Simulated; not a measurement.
Ionisation of the americium ion Am+, [Rn] 5f7 7s1, to [Rn] 5f7 as the strength of local exchange is varied. Calculated with a radial shooting solver on a logarithmic mesh with Libxc functionals: scalar-relativistic Kohn-Sham, Slater X-alpha exchange (alpha = 2/3 is LDA exchange), no correlation, spin-unpolarised, spherical densities, finite nucleus; Fermi nuclear charge, rms radius 5.9048 fm.

[
 {"alpha": "0.633", "E(Am+) (hartree)": "-30316.7053", "exchange (hartree)": "-450.7409", "IE (eV)": "11.037", "-e of the level emptied (eV)": "8.239 (7s)", "<r> of it (bohr)": "3.782"},
 {"alpha": "0.667", "E(Am+) (hartree)": "-30341.1332", "exchange (hartree)": "-475.3525", "IE (eV)": "11.210", "-e of the level emptied (eV)": "8.409 (7s)", "<r> of it (bohr)": "3.755"},
 {"alpha": "0.671", "E(Am+) (hartree)": "-30344.0084", "exchange (hartree)": "-478.2506", "IE (eV)": "11.230", "-e of the level emptied (eV)": "8.429 (7s)", "<r> of it (bohr)": "3.752"},
 {"alpha": "0.775", "E(Am+) (hartree)": "-30418.8643", "exchange (hartree)": "-553.7979", "IE (eV)": "11.772", "-e of the level emptied (eV)": "8.970 (7s)", "<r> of it (bohr)": "3.669"},
 {"alpha": "0.823", "E(Am+) (hartree)": "-30453.4782", "exchange (hartree)": "-588.7928", "IE (eV)": "12.030", "-e of the level emptied (eV)": "9.229 (7s)", "<r> of it (bohr)": "3.632"},
 {"alpha": "0.832", "E(Am+) (hartree)": "-30459.9728", "exchange (hartree)": "-595.3633", "IE (eV)": "12.078", "-e of the level emptied (eV)": "9.278 (7s)", "<r> of it (bohr)": "3.625"},
 {"alpha": "0.916", "E(Am+) (hartree)": "-30520.6589", "exchange (hartree)": "-656.8234", "IE (eV)": "12.540", "-e of the level emptied (eV)": "9.744 (7s)", "<r> of it (bohr)": "3.561"}
]

NIST Atomic Spectra Database: 11.7 +/- 0.4 eV (semi-empirical). The Delta-SCF value meets it near alpha = 0.76. Spin polarisation and multiplet splitting are left out, so open shells lie too high by an amount that depends on their filling. Spin-orbit splitting is averaged out at the scalar-relativistic level.

Beside tabulated values, note that spin-unpolarised runs miss the spin-polarisation part of the exchange energy of open shells, and scalar-relativistic runs lack spin-orbit coupling.

Timing: 14 timed runs behind this took 0.2 to 0.24 s of wall time each (median 0.21 s), on one thread (processor not recorded).
